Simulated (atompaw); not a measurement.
**As: PAW (atompaw) pseudisation with PBEsol, scalar-relativistic reference atom.**

Input for atompaw 4.2.0.5:

```
As 33
GGA-PBESOL scalarrelativistic loggrid 1500 logderivrange -3 5 201
4 4 3 0 0 0
4 0 1.75
4 1 3.25
0 0 0
c
c
c
v
c
c
v
c
2
2.60 1.90 1.75 2.30
y
3.1
n
y
3.5
n
y
0.05
n
custom rrkj gramschmidtortho besselshape
3 0.5 ultrasoft
2.60
1.75
2.60
2.45
2.60
PWSCFOUT
UPFDX 0.0125d0 UPFXMIN -7.d0 UPFZMESH 33.d0
END
```

Command:

```bash
atompaw < As.input > As.log
```

The program printed (summary file):

```
[... start of the log left out ...]
 Total energy
   Total                    :    -4518.24175721364463
   Valence                  :     -172.22536181947672

 PAW parameters:
       lmax =            2
         rc =    2.6203134413391505
        irc =         1095
   rc_shape =    1.9012202276975163
    rc_vloc =    1.7621163291561448
    rc_core =    2.3086536880942030
   Vloc: Non norm-conserving form with l= 3;e=   5.0000E-01
   Projector type: RRKJ pseudization + Gram-Schmidt ortho.
   Bessel compensation charge shape zeroed at   1.9012E+00

 Number of basis functions     5
 No.   n  nodes  l      Energy         Cp coeff         Occ
  1    4    3    0   -0.1082664E+01  0.1000000E+01  0.1750000E+01
  2  999    4    0    0.3100000E+01  0.9730977E-01  0.0000000E+00
  3    4    2    1   -0.3941716E+00  0.1000000E+01  0.3250000E+01
  4  999    3    1    0.3500000E+01  0.9558070E-02  0.0000000E+00
  5  999    1    2    0.5000000E-01  0.1000000E+01  0.0000000E+00

 Eigenvalues of overlap operator (in the basis of projectors):
    1       -5.30057882E+00
    2        2.70974790E-01
    3        1.15238950E+00
    4        4.02697442E+00
    5        7.27908857E+00

The overlap operator has at least one negative eigenvalue!
It might be not positive definite...
Program is stopping.
This probably means that your projectors are too similar
or that your PAW basis is incomplete.
Advice: try to change your input parameters (f.i. : reference energies).
```

The run stopped because the overlap operator built from these waves and projectors is not positive definite.

The run took about 5.3 s on one core of a shared server CPU.
